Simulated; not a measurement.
Species: C₉H₂₀, SMILES `CCC(CC)(CC)CC` (charge 0, multiplicity 1).

Task: Give a relaxed geometry from B3LYP-D3(BJ)/def2-SVP run with an electronic-structure code.

Result: This is not unique; one that fits is the end point of this relaxation, one of several conformers (outside a Z-matrix the atoms follow the SMILES, hydrogens last).
Bonds (Å): C1–C2 1.530, C1–H10 1.102, C1–H11 1.101, C1–H12 1.101, C2–C3 1.551, C2–H13 1.103, C2–H14 1.102, C3–C4 1.551, C3–C6 1.551, C3–C8 1.551, C4–C5 1.530, C4–H15 1.102, C4–H16 1.103, C5–H17 1.102, C5–H18 1.101, C5–H19 1.101, C6–C7 1.530, C6–H20 1.102, C6–H21 1.103, C7–H22 1.102, C7–H23 1.101, C7–H24 1.101, C8–C9 1.530, C8–H25 1.102, C8–H26 1.103, C9–H27 1.102, C9–H28 1.101, C9–H29 1.101. Bond angles (°): C2–C1–H10 110.4, C2–C1–H11 112.1, C2–C1–H12 112.2, H10–C1–H11 107.1, H10–C1–H12 107.2, H11–C1–H12 107.5, C1–C2–C3 116.8, C1–C2–H13 108.8, C1–C2–H14 108.4, C3–C2–H13 108.5, C3–C2–H14 108.2, H13–C2–H14 105.4, C2–C3–C4 108.8, C2–C3–C6 110.8, C2–C3–C8 108.8, C4–C3–C6 108.8, C4–C3–C8 110.8, C6–C3–C8 108.8, C3–C4–C5 116.8, C3–C4–H15 108.2, C3–C4–H16 108.5, C5–C4–H15 108.4, C5–C4–H16 108.8, H15–C4–H16 105.4, C4–C5–H17 110.4, C4–C5–H18 112.1, C4–C5–H19 112.2, H17–C5–H18 107.1, H17–C5–H19 107.2, H18–C5–H19 107.5, C3–C6–C7 116.8, C3–C6–H20 108.2, C3–C6–H21 108.5, C7–C6–H20 108.4, C7–C6–H21 108.8, H20–C6–H21 105.4, C6–C7–H22 110.4, C6–C7–H23 112.1, C6–C7–H24 112.2, H22–C7–H23 107.1, H22–C7–H24 107.2, H23–C7–H24 107.5, C3–C8–C9 116.8, C3–C8–H25 108.2, C3–C8–H26 108.5, C9–C8–H25 108.4, C9–C8–H26 108.8, H25–C8–H26 105.4, C8–C9–H27 110.4, C8–C9–H28 112.2, C8–C9–H29 112.1, H27–C9–H28 107.2, H27–C9–H29 107.1, H28–C9–H29 107.5.
